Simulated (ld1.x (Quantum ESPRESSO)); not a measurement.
**Reading a pseudo-wave (berkelium)**

Columns: radius, all-electron u(r) and pseudo u(r) of the 5f shell (level -10.13 eV) of berkelium in the configuration [Rn] 5f9 6d0 7s1 7p0; PBEsol, scalar-relativistic, RRKJ scheme, ld1.x (Quantum ESPRESSO) 7.5.

| r (bohr) | all-electron | pseudo |
| --- | --- | --- |
| 0.205 | 0.4962 | -0.0376 |
| 0.410 | -0.0707 | -0.3540 |
| 0.615 | -0.7189 | -0.7765 |
| 0.820 | -0.9538 | -0.9539 |
| 1.025 | -0.9409 | -0.9409 |
| 1.230 | -0.8359 | -0.8359 |
| 1.435 | -0.7114 | -0.7114 |
| 1.640 | -0.5946 | -0.5946 |
| 1.845 | -0.4935 | -0.4935 |
| 2.050 | -0.4091 | -0.4091 |
| 2.255 | -0.3394 | -0.3394 |
| 2.460 | -0.2822 | -0.2822 |
| 2.665 | -0.2354 | -0.2354 |
| 2.870 | -0.1970 | -0.1970 |
| 3.075 | -0.1653 | -0.1653 |
| 3.280 | -0.1391 | -0.1391 |
| 3.485 | -0.1174 | -0.1174 |
| 3.690 | -0.0993 | -0.0993 |
| 3.895 | -0.0841 | -0.0841 |
| 4.100 | -0.0713 | -0.0713 |
| 4.305 | -0.0605 | -0.0605 |
| 4.510 | -0.0514 | -0.0514 |
| 4.715 | -0.0436 | -0.0436 |
| 4.920 | -0.0371 | -0.0371 |
| 5.125 | -0.0315 | -0.0315 |
| 5.330 | -0.0268 | -0.0268 |

**Question.** How many radial nodes do the two functions have?

**Answer.** The all-electron 5f function has n − l − 1 = 1; the pseudo-wave has 0, since the states of the same l below it are removed with the core.

**Question.** At about which radius was the pseudo-wave matched?

**Answer.** 0.85 bohr, where the columns begin to agree (steps of 0.20 bohr).

**Question.** Is the pseudo-wave norm-conserving?

**Answer.** Yes: the RRKJ scheme keeps the norm inside the radius equal to the all-electron one, which fixes the energy derivative of the logarithmic derivative at the level.

Timing: the run behind this took 2.6 s of wall time on one thread (processor not recorded).
